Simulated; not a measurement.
Values are calculated unless marked as measured or tabulated.
Co4+, configuration [Ar] 3d5.

Code: a radial shooting solver on a logarithmic mesh with Libxc functionals. Model: scalar-relativistic Kohn-Sham, PBEsol, spin-polarised, spherical densities, point nucleus; open shells are filled with parallel spins first.

Energy parts (eV):
total: -37766.571
kinetic: 38255.268
electron-nucleus: -89110.040
Hartree: 14628.774
exchange-correlation: -1540.573

Orbitals (lengths in bohr, moments of r in powers of bohr; <r^-3> diverges for s and p1/2):
\begin{tabular}{lrrr}
orbital & occ. & eigenvalue (eV) & <r^-3> \\ \hline
1s up & 1 & -7647.085 & - \\
1s down & 1 & -7647.087 & - \\
2s up & 1 & -962.0043 & - \\
2s down & 1 & -958.7489 & - \\
2p up & 3 & -832.9339 & 547.2 \\
2p down & 3 & -830.4685 & 549.9 \\
3s up & 1 & -164.7060 & - \\
3s down & 1 & -158.1184 & - \\
3p up & 3 & -127.5417 & 73.68 \\
3p down & 3 & -121.0569 & 72.00 \\
3d up & 5 & -68.2533 & 7.494 \\
3d down & 0 & -61.8926 & 7.205 \\
4s up & 0 & -45.7786 & - \\
4s down & 0 & -43.2091 & - \\
4p up & 0 & -36.8565 & 10.72 \\
\end{tabular}

The highest occupied level is 3d up at -68.253 eV. Spin moment in Bohr magnetons: 5.

Cost: the calculation behind this needed 0.16 s of wall time on one thread (processor not recorded).
